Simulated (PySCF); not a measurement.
Radial density of Am (americium, neutral)

r2SCAN, [Rn] 5f7 7s2, high-spin 8S determinant. Computed with PySCF 2.14 in cc-pVTZ-X2C, with the spin-free X2C one-electron Hamiltonian (Gaussian nucleus).

```json
{"r (bohr)": "0.0109", "4πr²ρ (e/bohr)": "134.2", "4πr²(ρα − ρβ)": "0.0002"}
{"r (bohr)": "0.0184", "4πr²ρ (e/bohr)": "122.8", "4πr²(ρα − ρβ)": "0.0000"}
{"r (bohr)": "0.0310", "4πr²ρ (e/bohr)": "174.1", "4πr²(ρα − ρβ)": "-0.0009"}
{"r (bohr)": "0.0521", "4πr²ρ (e/bohr)": "171.0", "4πr²(ρα − ρβ)": "-0.0028"}
{"r (bohr)": "0.0876", "4πr²ρ (e/bohr)": "161.3", "4πr²(ρα − ρβ)": "0.1137"}
{"r (bohr)": "0.147", "4πr²ρ (e/bohr)": "151.5", "4πr²(ρα − ρβ)": "0.8616"}
{"r (bohr)": "0.248", "4πr²ρ (e/bohr)": "127.8", "4πr²(ρα − ρβ)": "1.3970"}
{"r (bohr)": "0.417", "4πr²ρ (e/bohr)": "71.20", "4πr²(ρα − ρβ)": "0.0017"}
{"r (bohr)": "0.701", "4πr²ρ (e/bohr)": "41.02", "4πr²(ρα − ρβ)": "4.1603"}
{"r (bohr)": "1.18", "4πr²ρ (e/bohr)": "17.03", "4πr²(ρα − ρβ)": "5.5972"}
{"r (bohr)": "1.98", "4πr²ρ (e/bohr)": "5.680", "4πr²(ρα − ρβ)": "1.5329"}
{"r (bohr)": "3.34", "4πr²ρ (e/bohr)": "0.9944", "4πr²(ρα − ρβ)": "0.1725"}
{"r (bohr)": "5.61", "4πr²ρ (e/bohr)": "0.2747", "4πr²(ρα − ρβ)": "-0.0207"}
{"r (bohr)": "9.44", "4πr²ρ (e/bohr)": "0.009495", "4πr²(ρα − ρβ)": "-0.0037"}
```

Densities and radii are taken from the X2C orbitals without a picture-change correction, which distorts them close to the nucleus.

Spin-orbit coupling, which splits the p, d and f shells strongly at this Z, is absent.

Task: Where is the radial spin density 4πr²(ρα − ρβ) most negative, and why is it negative at all?

Result: Around r = 5.61 bohr, down to -0.0207 e/bohr: exchange with the open shell polarises the paired shells in an unrestricted calculation.

Cost: the PySCF run behind this took 19 s of wall time on 2 threads of Arm Neoverse V1. The host was shared with other jobs, which can slow a run. Work shared with other runs, such as the integrals, isn't counted.
